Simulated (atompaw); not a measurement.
**u(r) = r·R(r): atom against pseudo-atom (americium)**

Columns: radius, all-electron u(r) and pseudo u(r) of the 7p shell (level -1.35 eV) of americium in the configuration [Xe] 4f14 5d10 5f7 6s2 6p6 6d0 7s2 7p0; PBE, non-relativistic, PAW (atompaw) scheme, atompaw 4.2.0.5.

```tsv
r (bohr)	all-electron	pseudo
0.115	-0.0519	0.0002
0.231	0.0593	0.0008
0.346	0.0397	0.0017
0.462	-0.0572	0.0030
0.577	-0.1055	0.0045
0.692	-0.0893	0.0063
0.808	-0.0337	0.0083
0.923	0.0325	0.0103
1.038	0.0925	0.0122
1.154	0.1386	0.0139
1.269	0.1676	0.0152
1.385	0.1810	0.0159
1.500	0.1806	0.0155
1.615	0.1692	0.0139
1.731	0.1490	0.0106
1.846	0.1228	0.0052
1.962	0.0919	-0.0027
2.077	0.0586	-0.0135
2.192	0.0237	-0.0277
2.308	-0.0120	-0.0455
2.423	-0.0471	-0.0668
2.538	-0.0816	-0.0914
2.654	-0.1151	-0.1189
2.769	-0.1471	-0.1480
2.885	-0.1777	-0.1777
3.000	-0.2063	-0.2063
```

Q: How many radial nodes do the two functions have?

A: The all-electron 7p function has n − l − 1 = 5 (the table is too coarse to show those close to the nucleus); the pseudo-wave has 1, since 1 lower shell of the same l stays in the valence.

Q: Is the pseudo-wave norm-conserving?

A: No, it belongs to a PAW set: the norm inside the radius is not constrained, and the difference is carried by the augmentation charge.

Cost: the atompaw run behind this needed 1.8 s of wall time on one thread (processor not recorded).
